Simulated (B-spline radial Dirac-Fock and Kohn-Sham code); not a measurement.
How the binding energies of Po⁵⁰⁺ add up

System: the Po⁵⁰⁺ ion, configuration 1s2 2s2 2p6 3s2 3p6 3d10 4s2 4p4; nuclear rms radius 5.5628 fm (A = 209).

Calculated with a B-spline atomic structure program, using multi-electron Dirac-Fock with separately optimised hole states, Breit and Lamb-shift corrections added in first order. No correlation. Energies are counted from the vacuum level. Not every subshell is listed.

All terms are in eV, carry their sign (relaxation lowers the binding energy) and add up to the binding energy; ⟨r⟩ is the mean radius of the orbital in the initial state.

```
  subshell  −ε (Koopmans)  relaxation    Gaunt  retardation  self-energy  vacuum polarisation  binding energy  ⟨r⟩ (bohr)
    K (1s)        96411.1      -59.72  -389.49        37.03      -238.41                52.55         95813.0       0.016
   L1 (2s)        19721.3      -23.06   -46.32         3.56       -36.86                 7.71         19626.3       0.065
L2 (2p1/2)        19035.5      -27.72   -77.28         7.78        -1.77                 0.61         18937.2       0.053
   M1 (3s)         6749.4       -4.84   -10.00         0.84        -8.89                 1.83          6728.3       0.165
M2 (3p1/2)         6446.9       -5.59   -16.33         1.50        -0.64                 0.16          6426.0       0.156
M4 (3d3/2)         5389.3       -6.35    -7.70         0.78         0.60                -0.09          5376.6       0.148
M5 (3d5/2)         5266.5       -5.88    -5.58         0.84         0.27                -0.08          5256.1       0.153
   N1 (4s)         3199.9       -0.57    -3.38         0.36        -2.91                 0.60          3194.0       0.332
 N2,3 (4p)         2939.1       -0.57    -4.13         0.80        -0.26                 0.00          2934.9       0.349
```

For the deepest level, K (1s), the Breit terms make up -0.368 % of the binding energy, QED -0.194 % and orbital relaxation -0.062 %.

Going to the tabulated ground configuration of the next ion removes an electron from N2,3 (4p), computed at 2934.9 eV. NIST lists 2873 ± 4 eV as the ionisation energy of this species (theoretical), -61.93 eV from the computed value. Where a p, d or f shell is open in either ion the computed value averages over both j values and all terms, while the table refers to the lowest levels; that difference holds spin-orbit splitting (largest in heavy or highly charged ions), term energies where several electrons share open shells, and correlation, and it can reach 10 % or more.
